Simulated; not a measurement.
`CB([SiH3])Br` + CH₃OH → `COB(C)[SiH3]` + HBr at 700 K and 1 bar (ligand exchange at a B–Br bond).

Gas-phase electronic energies from the program, PBE0-D4/def2-TZVP geometries. CCSD(T)/CBS adds triple-zeta CCSD(T) − MP2 to the extrapolated MP2 energy (def2 sets, frozen cores). This one scheme is used for every species. For Br outer-core shells are correlated without core-valence functions, which leaves a few kJ/mol of doubt a bond. Scalar relativity is left out up to krypton. Each species was taken in one conformer, which may not be the lowest.

| species | CCSD(T)/CBS energy (Eh) | H − E (kJ/mol) | S (J/(mol·K)) |
| --- | --- | --- | --- |
| `CB([SiH3])Br` | -2928.88044 | 247.8 | 479.7 |
| CH₃OH | -115.61712 | 170.8 | 288.5 |
| `COB(C)[SiH3]` | -470.59637 | 378.1 | 519.5 |
| HBr | -2573.91920 | 36.5 | 223.7 |

H − E and S are ideal-gas, rigid-rotor, harmonic terms from PBE0-D4/def2-TZVP, for one conformer and one mirror image of each species. 1 Eh = 2625.50 kJ/mol, R = 8.31446 J/(mol·K).

Question: By hand: ΔE, ΔH, ΔS and ΔG.

Answer: ΔE = (-470.59637) + (-2573.91920) − (-2928.88044) − (-115.61712) = -0.01801 Eh = -47.3 kJ/mol. Δ(H − E) = 378.1 + 36.5 − 247.8 − 170.8 = -4.0, so ΔH = -51.3 kJ/mol. ΔS = 519.5 + 223.7 − 479.7 − 288.5 = -25.0 J/(mol·K). ΔG = -51.3 − 700 × (-25.0)/1000 = -33.8 kJ/mol.

Question: By hand: the equilibrium constant, and the temperature at which ΔG would vanish if ΔH and ΔS stayed fixed.

Answer: log₁₀ K = −ΔG/(RT ln 10) = 2.5. ΔG = 0 at ΔH/ΔS = 2052 K.

TΔS isn't small against ΔH here. A doubt of 5 kJ/mol in ΔE shifts log₁₀ K by 0.4 here. Other conformers and mirror images would add mixing entropy, several J/(mol·K) or more a flexible species. Modes under 60 cm⁻¹, often nearly free rotors, make the harmonic entropy too high. These are equilibria of isolated gas molecules and say nothing of rates. Largest T1 diagnostic: 0.014 (customary marks: 0.02 for closed shells, 0.045 for open ones).

Wall-clock times of runs on species here (2 to 14 atoms): PBE0-D4/def2-TZVP relaxation (4 runs), 2.5 to 38 s each; PBE0-D4/def2-TZVP vibrational analysis (4 runs), 3.5 s to 1.9 min each. They ran on 2 to 4 threads of various AMD EPYC and Intel Xeon processors (where recorded). Some hosts were shared, so the times are rough. The program was a development build.
